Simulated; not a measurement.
Consider the redistribution: `[OH][GaH][CH2][SiH3]` + `CC(C)[O][AlH][Cl]` → `CC(C)[O][GaH][OH]` + `[SiH3][CH2][AlH][Cl]`.

Isolated molecules relaxed with PBE0-D4/def2-TZVP; ΔE leaves out vibrations. CCSD(T)/CBS is the MP2 limit (def2-TZVPP, def2-QZVPP) plus CCSD(T) − MP2 in def2-TZVPP, frozen cores. Functionals use def2-TZVPP. B3LYP here is the variant with VWN-RPA as its local correlation; programs differ in this. For Ga outer-core shells are correlated without core-valence functions, which leaves a few kJ/mol of doubt a bond. Scalar relativity is left out up to krypton. One conformer a species, not always the lowest.

(1) Is it downhill or uphill in electronic energy at CCSD(T)/CBS, and by how much? (Best estimate.)

(2) What do these levels give: PBE-D4, r2SCAN-D4, B3LYP-D4, PBE0, B3LYP, HF/def2-TZVPP, MP2/def2-TZVPP, SCS-MP2/def2-TZVPP, CCSD/def2-TZVPP, MP2/def2-QZVPP, HF/CBS(def2), CCSD/CBS(def2)? (Estimate.)

Largest T1 diagnostic among the species: 0.014.

Results:

(1) The calculation gave: Uphill: ΔE = +0.72 eV.

(2) Computed: PBE-D4 0.65, r2SCAN-D4 0.68, B3LYP-D4 0.71, PBE0 0.68, B3LYP 0.73, HF/def2-TZVPP 0.74, MP2/def2-TZVPP 0.70, SCS-MP2/def2-TZVPP 0.70, CCSD/def2-TZVPP 0.70, MP2/def2-QZVPP 0.72, HF/CBS(def2) 0.74, CCSD/CBS(def2) 0.74 eV.

In def2-TZVPP, CCSD(T) changes the Hartree–Fock value by −0.06 eV (the triples alone add −0.02 eV) and MP2 changes it by −0.05 eV.

Wall-clock times of runs on species here (10 to 15 atoms): PBE-D4/def2-TZVPP single point (4 runs), 2.8 to 13 s each on 2 to 4 threads, plus one NVIDIA H100 GPU for one of the runs; PBE0-D4/def2-TZVP vibrational analysis (2 runs), 2.2 to 5.2 min each on 2 threads, plus one NVIDIA H100 GPU for one of the runs. They ran on various AMD EPYC, Arm Neoverse and Intel Xeon processors (where recorded). Some hosts and some GPUs were shared, and the program was a development build.
